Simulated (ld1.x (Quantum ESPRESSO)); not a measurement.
Dy: PAW pseudisation with PBE, scalar-relativistic reference atom.

```
Element                 : dysprosium
Generator               : ld1.x (Quantum ESPRESSO) 7.5
Type                    : PAW
Functional              : PBE
Relativity              : scalar-relativistic
Frozen core             : [Kr] 4d10
Valence charge          : 20
Reference configuration : 4f10 5s2 5p6 5d0 6s2 6p0
Partial waves           : 5s (bound): rcut 2.00, rcutus 3.04 bohr; 6s (bound): rcut 2.00, rcutus 3.04 bohr; 5p (bound): rcut 2.60, rcutus 3.20 bohr; 6p (bound, empty): rcut 2.60, rcutus 3.20 bohr; 5d (bound, empty): rcut 3.10, rcutus 3.95 bohr; 5d channel at 1.45 Ry: rcut 3.10, rcutus 3.95 bohr; 4f (bound): rcut 0.90, rcutus 1.25 bohr; 4f channel at 4.8 Ry: rcut 0.90, rcutus 1.25 bohr
Local potential         : all-electron potential smoothed inside 1.85 bohr (lloc = -1)
Core correction         : Bessel-smoothed model core, default radius (core density twice the valence density)
Augmentation charge     : PSQ, inside the norm-conserving radii
```

All-electron outer shells of the reference configuration (PBE, scalar-relativistic, ld1.x):

```csv
shell,level (eV),outermost node (bohr),outermost maximum (bohr)
4p,-291.60,0.28,0.51
4d,-153.01,0.26,0.53
5s,-48.92,0.63,1.16
5p,-25.35,0.67,1.33
6s,-3.75,1.57,3.48
4f,-3.11,–,0.54
5d,-1.17,0.76,2.11
6p,-1.16,1.93,4.82
```

**Question.** Does the generator finish with these settings?

**Answer.** Yes, a potential is produced and its reference levels are reproduced.

**Question.** Is the overlap operator S = 1 + Σ q|β⟩⟨β| positive definite (Bessel basis up to 400 Ry)?

**Answer.** No: its lowest eigenvalue is -0.826, in the p channel, so the generalised eigenproblem breaks down once the basis is large enough.

Test run stopped at test 1 of 7 (negative rho).

The ghost test of this file was not conclusive. Its overlap operator is not positive definite in a basis up to 400 Ry (lowest eigenvalue s -0.09, p -0.83), so the file is unfit for use: the generalised eigenproblem breaks down once the basis is large enough, and its test numbers describe a broken file.

Time and hardware: the run behind this took 1.7 s on one thread (processor not recorded).
